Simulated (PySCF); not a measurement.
# From a computed spectrum to the compound

A species of 9 atoms with charge 2 has these harmonic modes (PBE0, small Gaussian bases with core potentials, PySCF 2.14.0):

```json
{"cm⁻¹": "163", "km/mol": "29.2", "symmetry": "b1"}
{"cm⁻¹": "264", "km/mol": "0.0", "symmetry": "a2"}
{"cm⁻¹": "294", "km/mol": "8.1", "symmetry": "a1"}
{"cm⁻¹": "372", "km/mol": "8.1", "symmetry": "b2"}
{"cm⁻¹": "423", "km/mol": "55.2", "symmetry": "b1"}
{"cm⁻¹": "495", "km/mol": "33.6", "symmetry": "b2"}
{"cm⁻¹": "534", "km/mol": "46.3", "symmetry": "a1"}
{"cm⁻¹": "842", "km/mol": "14.5", "symmetry": "b1"}
{"cm⁻¹": "903", "km/mol": "8.1", "symmetry": "a1"}
{"cm⁻¹": "1033", "km/mol": "3.8", "symmetry": "b1"}
{"cm⁻¹": "1051", "km/mol": "0.0", "symmetry": "a2"}
{"cm⁻¹": "1062", "km/mol": "36.6", "symmetry": "a1"}
{"cm⁻¹": "1131", "km/mol": "19.4", "symmetry": "b2"}
{"cm⁻¹": "1248", "km/mol": "172.0", "symmetry": "b2"}
{"cm⁻¹": "1361", "km/mol": "298.1", "symmetry": "a1"}
{"cm⁻¹": "1407", "km/mol": "8.9", "symmetry": "b2"}
{"cm⁻¹": "1574", "km/mol": "368.0", "symmetry": "b2"}
{"cm⁻¹": "1611", "km/mol": "284.9", "symmetry": "a1"}
{"cm⁻¹": "3184", "km/mol": "0.6", "symmetry": "a1"}
{"cm⁻¹": "3184", "km/mol": "32.5", "symmetry": "b2"}
{"cm⁻¹": "3245", "km/mol": "62.0", "symmetry": "a1"}
```

**Question.** Which species is it, and in which structure?

**Answer.** [Gd(mal)]2+ (singlet in the valence; each metal's 4f electrons, 7 of them, lie in its core potential, out of spins and levels):
```xyz
9

Gd    0.0000    0.0000   -0.7679
O     1.3003    0.0000    0.8387
O    -1.3003    0.0000    0.8387
C     1.2173    0.0000    2.1382
C    -1.2173    0.0000    2.1382
C     0.0000    0.0000    2.8147
H     2.1759    0.0000    2.6795
H    -2.1759    0.0000    2.6795
H     0.0000    0.0000    3.9074
```
Ideal gas at 298.15 K and 1 bar: S = 345.2 J/(mol K), Cp = 89.8 J/(mol K), H − H(0 K) = 17.4 kJ/mol (rigid rotor, harmonic modes, spin degeneracy alone, that of the 4f electrons in the core included). An lcecp potential fixes the number of 4f electrons, so in runs with it no electron can move into or out of that shell.
 Other answers can fit too; this one was computed.

The PySCF run behind this (9 atoms in its input) took 2.2 min on 2 threads of Arm Neoverse V1. The host was shared with other jobs.
